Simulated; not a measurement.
Mc, configuration [Rn] 5f14 6d10 7s2 7p3 (a chosen configuration; the ground configuration is not known). Method: Dirac Kohn-Sham, PBE, spin-unpolarised, spherical densities, point nucleus; open shells fill j = l - 1/2 first; computed with a radial shooting solver on a logarithmic mesh with Libxc functionals.

Spin-orbit splittings of the eigenvalues, e(l+1/2) - e(l-1/2), with zeta = 2 splitting/(2l+1) and mean radii in bohr:

2p: occ. 6; splitting (eV) 12760; zeta (eV) 8506; <r> j=l-1/2 0.02917; <r> j=l+1/2 0.04326
3p: occ. 6; splitting (eV) 3104; zeta (eV) 2069; <r> j=l-1/2 0.09337; <r> j=l+1/2 0.1185
3d: occ. 10; splitting (eV) 505.3; zeta (eV) 202.1; <r> j=l-1/2 0.1008; <r> j=l+1/2 0.1075
4p: occ. 6; splitting (eV) 892.5; zeta (eV) 595.0; <r> j=l-1/2 0.2129; <r> j=l+1/2 0.2584
4d: occ. 10; splitting (eV) 138.0; zeta (eV) 55.20; <r> j=l-1/2 0.2495; <r> j=l+1/2 0.2612
4f: occ. 14; splitting (eV) 40.96; zeta (eV) 11.70; <r> j=l-1/2 0.2401; <r> j=l+1/2 0.2456
5p: occ. 6; splitting (eV) 260.4; zeta (eV) 173.6; <r> j=l-1/2 0.4347; <r> j=l+1/2 0.5225
5d: occ. 10; splitting (eV) 35.70; zeta (eV) 14.28; <r> j=l-1/2 0.5491; <r> j=l+1/2 0.5742
5f: occ. 14; splitting (eV) 7.921; zeta (eV) 2.263; <r> j=l-1/2 0.6505; <r> j=l+1/2 0.6658
6p: occ. 6; splitting (eV) 58.02; zeta (eV) 38.68; <r> j=l-1/2 0.9134; <r> j=l+1/2 1.138
6d: occ. 10; splitting (eV) 4.866; zeta (eV) 1.946; <r> j=l-1/2 1.427; <r> j=l+1/2 1.533
7p: occ. 3; splitting (eV) 4.835; zeta (eV) 3.223; <r> j=l-1/2 2.556; <r> j=l+1/2 3.862

Cost: the run behind this needed 0.2 s on one thread (processor not recorded).
